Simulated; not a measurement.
Kinetic energies: the exact non-interacting value of the Kohn-Sham orbitals and orbital-free approximations, in hartree. Species: He [He]; Ra [Rn] 7s2. All-electron calculation, non-relativistic Kohn-Sham, PBE, spin-polarised, spherical densities, point nucleus. Program: a radial shooting solver on a logarithmic mesh with Libxc functionals. Every spin shell is full or empty, so the densities are truly spherical. Functionals are evaluated on that one density, not self-consistently.

| functional | He | Ra |
|---|---|---|
| exact | 2.85595 | 23093.3 |
| Thomas-Fermi | 2.5348 | 22063 |
| TF + vW | 5.3907 | 29979 |
| APBEK | 2.8415 | 23108 |
| revAPBEK | 2.8667 | 23138 |
| Perdew 92 | 2.8527 | 22944 |
| Thakkar | 2.8523 | 22911 |
| LKT | 4.5364 | 26641 |
| PG1 | 4.3170 | 25856 |
| Ernzerhof | 2.9439 | 22989 |

Timing: of two timed runs behind this, the shorter took 0.13 s of wall time and the longer 0.46 s, on one thread (processor not recorded).
